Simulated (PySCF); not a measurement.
# From a computed spectrum to the compound

A species of 7 atoms with charge 1 has these harmonic modes (BP86, small Gaussian bases with core potentials, PySCF 2.14.0):

```
cm⁻¹  km/mol  symmetry
  79    32.1        πu
  79    32.1        πu
 243     0.0        πg
 243     0.0        πg
 346    31.6        πu
 346    31.6        πu
 402     0.0       σg+
 409    15.9       σu+
 721     0.0        πg
 721     0.0        πg
 722    57.6        πu
 722    57.6        πu
2194     2.0       σu+
2201     0.0       σg+
3326   613.8       σu+
3329     0.0       σg+
```

Which species is it, and in which structure?

[Au(HCN)2]+ (singlet):
```xyz
7

Au    0.0000    0.0000    0.0000
N     0.0000    0.0000    1.9711
C     0.0000    0.0000    3.1313
H     0.0000    0.0000    4.2249
N     0.0000    0.0000   -1.9711
C     0.0000    0.0000   -3.1313
H     0.0000    0.0000   -4.2249
```
Ideal gas at 298.15 K and 1 bar: S = 320.7 J/(mol K), Cp = 99.1 J/(mol K), H − H(0 K) = 20.0 kJ/mol (rigid rotor, harmonic modes, spin degeneracy alone). 
 Other answers can fit too; this one was computed.

Run time: the PySCF run behind this (7 atoms in its input) needed 32 s on 2 threads of Arm Neoverse V1. The host was shared with other jobs, which can slow a run.
